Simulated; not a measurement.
Species: Pu. Configuration: [Rn] 5f6 7s1.5 6d0.5 (fractional occupations, a model configuration).

All-electron calculation, Dirac Kohn-Sham, PBE, spin-unpolarised, spherical densities, point nucleus; open shells fill j = l - 1/2 first. Program: a radial shooting solver on a logarithmic mesh with Libxc functionals.

Energy parts (eV):
| part | energy |
|---|---|
| total | -807963.20 |
| kinetic | 1004120.91 |
| electron-nucleus | -2099119.83 |
| Hartree | 300602.11 |
| exchange-correlation | -13566.39 |

Orbitals (lengths in bohr, moments of r in powers of bohr):
orbital  occ.  eigenvalue (eV)      <r>
1s1/2       2        -122101.8  0.01320
2s1/2       2        -22986.92  0.05462
2p1/2       2        -22172.69  0.04412
2p3/2       4        -17907.60  0.05464
3s1/2       2        -5840.066   0.1424
3p1/2       2        -5471.520   0.1336
3p3/2       4        -4483.102   0.1525
3d3/2       4        -3907.651   0.1313
3d5/2       6        -3709.720   0.1369
4s1/2       2        -1504.512   0.3089
4p1/2       2        -1337.689   0.3069
4p3/2       4        -1077.197   0.3440
4d3/2       4        -814.0446   0.3398
4d5/2       6        -766.5104   0.3508
4f5/2       6        -420.3222   0.3380
4f7/2       8        -407.7047   0.3433
5s1/2       2        -334.6404   0.6399
5p1/2       2        -268.9501   0.6642
5p3/2       4        -205.7750   0.7439
5d3/2       4        -110.1005   0.8287
5d5/2       6        -100.7252   0.8569
5f5/2       6          -1.7271    1.442
5f7/2       0          -0.7423    1.538
6s1/2       2         -48.0637    1.422
6p1/2       2         -29.2674    1.599
6p3/2       4         -19.4945    1.865
6d3/2     0.5          -1.3438    3.646
6d5/2       0          -0.9760    4.059
7s1/2     1.5          -3.6982    4.190

The highest occupied level is 6d3/2 at -1.344 eV. The density falls to 0.001 e/bohr^3 at r = 5.17 bohr.

Run time: the calculation behind this took 0.33 s of wall time on one thread (processor not recorded).
